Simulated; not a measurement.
A set of 12 reactions (hydrogenolysis), with CCSD(T)/CBS values in kJ/mol:

```json
{"reaction": "`N[Si](O)(F)F` + H₂ → `N[SiH](O)F` + H–F", "ΔE": "137.7"}
{"reaction": "`C[CH2][Sn][F]` + H₂ → `[CH3][Sn][F]` + CH₄", "ΔE": "-80.3"}
{"reaction": "`[CH3][GaH][SiH2]S` + H₂ → `[CH3][GaH][SiH3]` + H₂S", "ΔE": "34.7"}
{"reaction": "`O[Si](O)(O)S` + H₂ → `O[SiH](O)O` + H₂S", "ΔE": "44.7"}
{"reaction": "`C#[C][Al]([NH2])[NH2]` + H₂ → `[NH2][AlH][NH2]` + `C#C`", "ΔE": "47.4"}
{"reaction": "`FC(F)(F)COB(Cl)Cl` + H₂ → `CC(F)(F)F` + `OB(Cl)Cl`", "ΔE": "-126.1"}
{"reaction": "`O[SiH2][NH][GeH2][OH]` + H₂ → `[OH][GeH2][NH][SiH3]` + H₂O", "ΔE": "90.1"}
{"reaction": "`CC(C)(C)C(=O)CC(=O)C(C)(C)C` + H₂ → `CC(C)C(=O)CC(=O)C(C)(C)C` + CH₄", "ΔE": "-67.8"}
{"reaction": "`F[SiH2]S[SiH](F)F` + H₂ → `F[SiH](F)S[SiH3]` + H–F", "ΔE": "114.4"}
{"reaction": "`[NH2][SnH]([OH])[Cl]` + H₂ → `[NH2][SnH2][Cl]` + H₂O", "ΔE": "9.5"}
{"reaction": "`[AlH2]/[CH]=C1/C[SiH2]1` + H₂ → `C=C1C[SiH2]1` + `[AlH3]`", "ΔE": "-1.2"}
{"reaction": "`C[C]1=[CH][GeH2]1` + H₂ → `[CH]1=[CH][GeH2]1` + CH₄", "ΔE": "-47.5"}
```

Gas-phase electronic energies from the program, PBE0-D4/def2-TZVP geometries. CCSD(T)/CBS adds triple-zeta CCSD(T) − MP2 to the extrapolated MP2 energy (def2 sets, frozen cores). This one scheme is used for every species. Functionals use def2-TZVPP. B3LYP here is the variant with VWN-RPA as its local correlation; programs differ in this. Elements past krypton have def2 core potentials. For Ga, Ge, Sn outer-core shells are correlated without core-valence functions, which leaves a few kJ/mol of doubt a bond. Scalar relativity is left out up to krypton. Each species was taken in one conformer, which may not be the lowest. Close contacts that the SMILES don't draw, and that count in the energies: S···Ga 2.84 Å in `[CH3][GaH][SiH2]S`.

Q: Give the mean, mean absolute and largest difference (level minus CCSD(T)/CBS, kJ/mol) for: r2SCAN-D4, PBE0-D4, B3LYP-D4, ωB97X-V, ωB97M-V, r2SCAN, B3LYP, SCS-MP2/def2-TZVPP, CCSD/def2-TZVPP, CCSD(T)/def2-TZVPP, SCS-MP2/def2-QZVPP, HF/CBS(def2), MP2/CBS(def2), CCSD/CBS(def2). (Best estimate.)

A: The calculation gave: 
| level | mean | mean absolute | largest |
| --- | --- | --- | --- |
| r2SCAN-D4 | 4.1 | 5.4 | 9.8 |
| PBE0-D4 | -2.4 | 4.0 | -9.1 |
| B3LYP-D4 | -0.5 | 2.8 | -8.7 |
| ωB97X-V | -1.8 | 3.1 | -8.5 |
| ωB97M-V | -0.5 | 2.7 | -4.3 |
| r2SCAN | 2.3 | 4.8 | -9.5 |
| B3LYP | -10.1 | 10.4 | -30.2 |
| SCS-MP2/def2-TZVPP | -0.7 | 1.8 | -5.6 |
| CCSD/def2-TZVPP | -6.2 | 6.2 | -14.7 |
| CCSD(T)/def2-TZVPP | -1.6 | 2.0 | -5.7 |
| SCS-MP2/def2-QZVPP | 0.1 | 2.0 | 4.5 |
| HF/CBS(def2) | -19.1 | 20.6 | -44.2 |
| MP2/CBS(def2) | 5.6 | 6.0 | 11.9 |
| CCSD/CBS(def2) | -4.6 | 4.6 | -8.9 |

The largest T1 diagnostic in the set is 0.015, for `[CH3][Sn][F]` (customary mark 0.02).

CCSD(T)/CBS is a level of theory with its own doubt, and the functionals carry their triple-zeta basis error, so these figures describe this set and don't rank the functionals.

Wall-clock times of runs on species here (2 to 33 atoms): PBE0-D4/def2-TZVPP single point (32 runs), 0.05 to 12 s each on 2 to 11 threads, plus one NVIDIA H100 GPU for 4 of the runs; B3LYP-D4/def2-TZVPP single point (32 runs), 0.1 to 16 s each on 2 to 11 threads, plus one NVIDIA H100 GPU for 4 of the runs; wB97X-V/def2-TZVPP single point (32 runs), 0.15 to 13 s each on 2 to 11 threads, plus one NVIDIA H100 GPU for 4 of the runs; wB97M-V/def2-TZVPP single point (32 runs), 0.15 to 21 s each on 2 to 11 threads, plus one NVIDIA H100 GPU for 4 of the runs; PBE0-D4/def2-TZVP relaxation (32 runs), 0.15 to 59 s each on 2 to 11 threads, plus one NVIDIA H100 GPU for 4 of the runs; PBE0-D4/def2-TZVP vibrational analysis (23 runs), 0.15 s to 3.5 min each on 2 to 4 threads, plus one NVIDIA H100 GPU for one of the runs. They ran on various AMD EPYC, Arm Neoverse and Intel Xeon processors (where recorded). Some hosts and some GPUs were shared, so the times are rough. The program was a development build.
